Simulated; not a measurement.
Coupled-cluster diagnostics for Co(PH2)(CO)4 (C₄H₂CoO₄P).

Geometry of the singlet (r2SCAN-D4/def2-SVP):

Cartesian coordinates in Å:
```
Co 0.1908 0.3401 -0.1043
P -0.9099 -1.2019 1.3506
H -2.0332 -1.5260 0.5231
H -0.2259 -2.4007 0.9679
C 0.9973 1.4196 -1.2532
O 1.5185 2.1168 -1.9987
C -1.1312 1.4579 0.3478
O -1.9880 2.1632 0.6391
C -0.0956 -0.9536 -1.2838
O -0.2693 -1.7768 -2.0681
C 1.5425 0.2237 1.0634
O 2.4040 0.1376 1.8162
```

Correlated methods freeze 18 core orbitals; core or outer-core shells of Co are correlated, in sets that lack core-valence functions.

(1) Estimate the CCSD(T) correlation energy, the shares of MP2 and (T), T1 and the reference's ⟨S²⟩ for: charge 0, singlet, own geometry in def2-SVP; and the rough time on 2 threads of AMD EPYC 7R13 on a shared host and a share (18 GiB) of an NVIDIA H100 80GB HBM3.

Answers

(1) 
| state | basis | correlation (eV) | MP2 share (%) | (T) share (%) | T1 | ⟨S²⟩ (pure) | wall time | remarks |
| --- | --- | --- | --- | --- | --- | --- | --- | --- |
| charge 0, singlet, own geometry | def2-SVP | -54.944 | 99.3 | 5.2 | 0.053 | 0.00 (0.00) | 7 s | large T1, restricted SCF unstable |
Customary marks for T1 are 0.02 (closed shells), 0.045 (open shells) and about 0.05 (3d metals). T1 exceeds 0.02 in 1 of 1 rows and 0.045 in 1; the higher it lies, the less the single-reference result can be trusted.
